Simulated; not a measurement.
Q: Cf LXXXVIII, configuration [Ne] 3s1. Calculated with a radial shooting solver on a logarithmic mesh with Libxc functionals: Dirac Kohn-Sham, LB94 model potential, spin-unpolarised, spherical densities, finite nucleus; Fermi nuclear charge, rms radius 5.84 fm (estimated from 0.836 A^(1/3) + 0.57 fm).

Spin-orbit splittings of the eigenvalues, e(l+1/2) - e(l-1/2), with zeta = 2 splitting/(2l+1) and mean radii in bohr:

shell  occ.  splitting (eV)  zeta (eV)  <r> j=l-1/2  <r> j=l+1/2
2p        6               ?          ?      0.04037      0.05110
3p        0            1537       1025       0.1144       0.1303

Estimate the 2p splitting.

A: 5453 eV (zeta = 3635 eV).

Cost: the run behind this needed 0.07 s (wall time) on one thread (processor not recorded).
